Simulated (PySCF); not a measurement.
Finite-field polarisability of Au⁻ (gold, charge -1)

[Xe] 4f14 5d10 6s2, closed-shell 1S. All numbers are calculated (PySCF 2.14, a scalar-relativistic core potential, in def2-TZVPPD with the def2 core potential (60 electrons) (6s5p3d2f1g, 59 functions)). Frozen: 5s2 5p6. Energy changes in a uniform field (μhartree):

```csv
axis,F (au),HF,MP2,CCSD,CCSD(T)
x,0.0014,-98.708,-53.304,-72.112,-68.659
x,0.0028,-394.675,-213.362,-288.408,-274.615
```

Problem. Derive α along x at CCSD(T) from the two fields.

Solution. With ΔE = −αF²/2 − γF⁴/24, α = −(16 ΔE(F) − ΔE(2F))/(6F²) = 70.06 bohr³.

Problem. And the mean polarisability at each level?

Solution. HF 100.7, MP2 54.38, CCSD 73.59, CCSD(T) 70.06 bohr³.

The polarisability of an anion needs two sets of diffuse s and p functions; this basis lacks them, so these values show the method and not the converged property.
